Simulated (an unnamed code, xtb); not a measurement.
One start relaxed at several levels (xtb for GFN2-xTB, else the unnamed code in def2-TZVP; correlated levels with the program's default frozen cores; the unnamed code runs restricted): BH5Si2, drawn as B[Si][SiH3].

```xyz
8

Si    -0.1537    -0.4183    -1.2312
B     -0.6293     1.4572    -1.1009
Si     0.4773    -1.1542     0.7804
H     -0.0427     2.2607    -1.7372
H     -1.4970     1.7961    -0.3749
H      1.6388    -0.3790     1.2409
H     -0.6319    -0.9855     1.7309
H      0.8383    -2.5769     0.6919
```
Charge 0, spin multiplicity 1.

MP2 started from a stationary point reached with PBE/def2-TZVP. Saddle points are followed down their imaginary modes. Bonds are judged by distance (1.2 times the sum of covalent radii, 1.32 for bridging hydrogen, 1.5 where pieces are held stiffly; atoms across a flat four-ring of two O, N, S or halogen bridges, and doubly bridged s-block atoms, are not joined).

| level | first stationary point | lowering from it (kcal/mol) | final structure | point group | B–Si bonds (Å) | Si–Si bonds (Å) | B–H bonds (Å) | lowest mode (cm⁻¹) | rough cost (core-s, shared machine) |
|---|---|---|---|---|---|---|---|---|---|
| GFN2-xTB | probably a shallow saddle point (36i cm⁻¹; another run reaches a lower structure with the same bonds) | 0.0 | same bonds | C1 | 1.848 | 2.275 | 1.176 | 48 | - |
| PBE | minimum | 0.0 | formed Si–H, B–Si (bonds: 2 B–H, 2 B–Si, 4 H–Si, 1 Si–Si) | C1 | 1.845 to 2.158 | 2.560 | 1.194 to 1.309 | 68 | 200 |
| PBE0 | minimum | 0.0 | formed Si–H, B–Si (bonds: 2 B–H, 2 B–Si, 4 H–Si, 1 Si–Si) | C1 | 1.827 to 2.162 | 2.557 | 1.187 to 1.306 | 57 | 300 |
| MP2 | minimum | 0.0 | formed Si–H, B–Si (bonds: 2 B–H, 2 B–Si, 4 H–Si, 1 Si–Si) | C1 | ___ | ___ | ___ | 76 | 500 (from a pre-relaxed start) |

Task: Estimate the withheld MP2 entries.

Result: 
- MP2, B–Si bonds (Å): 1.832 to 2.205
- MP2, Si–Si bonds (Å): 2.553
- MP2, B–H bonds (Å): 1.184 to 1.305

PBE0: Another start of this set ends 0.30 kcal/mol lower at this level (bonds 3 B–H, 2 B–Si, 4 H–Si, 1 Si–Si; C1).
